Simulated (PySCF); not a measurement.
Magnetic susceptibility: SMILES C/C(F)=C(\F)C(=O)Cl, C4H3ClF2O

Geometry (Å), atoms numbered from 1 in this order:
```xyz
11

C    -1.7933    0.0378    0.2267
C    -0.4356    0.2238   -0.3359
F    -0.4041    0.8628   -1.5023
C     0.7212   -0.1870    0.2178
F     0.6533   -0.8299    1.3983
C     2.0517    0.0098   -0.3605
O     2.3088    0.5521   -1.3869
Cl    3.3207   -0.6655    0.6571
H    -2.2624    1.0112    0.3699
H    -1.7483   -0.4933    1.1719
H    -2.4065   -0.5191   -0.4821
```

Method used: PySCF, GIAO HSE06/6-31++G** magnetisability, rotational g tensor and spin-rotation constants, non-relativistic, gas phase. Geometry: GFN2-xTB.

(1) How diamagnetic is it, and how anisotropic?

(2) Split it along the inertial axes a, b, c into diamagnetic and paramagnetic parts about the centre of mass, with the quadrupole moment.

(3) And the rotational g tensor?

Answers

(1) Isotropic -1060 × 10⁻³⁰ J/T², or -63.9 × 10⁻⁶ cm³/mol; principal values -1187, -1047, -948 × 10⁻³⁰ J/T², anisotropy 208 × 10⁻³⁰ J/T² (root of half the summed squared differences of the principal values). The susceptibility is in cgs units.

(2) 
| axis | χ (10⁻⁶ cm³/mol) | diamagnetic (10⁻⁶ cm³/mol) | paramagnetic (10⁻⁶ cm³/mol) | summed x² of all electrons (Å²) | quadrupole Θ (D Å) |
| --- | --- | --- | --- | --- | --- |
| a | -62.5 | -435.6 | 373.1 | 238.2 | +8.08 |
| b | -57.6 | -1060.9 | 1003.3 | 90.8 | -9.68 |
| c | -71.5 | -1395.5 | 1324.0 | 11.9 | +1.60 |

Anisotropies 2χaa − χbb − χcc = +4.0 and 2χbb − χaa − χcc = +18.8 × 10⁻⁶ cm³/mol. Θ is traceless in Buckingham's convention.

(3) 
```tsv
axis	rotational constant (GHz)	g	nuclear part	electronic part
a	3.1792	-0.0478	0.5094	-0.5572
b	1.1510	-0.0143	0.5282	-0.5425
c	0.8495	-0.0077	0.5207	-0.5284
```
Asymmetric top; isotopes 12C, 35Cl, 19F, 1H, 16O; no vibrational averaging.

Run time: the PySCF run behind this (11 atoms in its input) took 68 s (wall time) on one thread of Arm Neoverse N1, with a peak memory of 0.87 GiB. The host was shared with other jobs, which can slow a run.
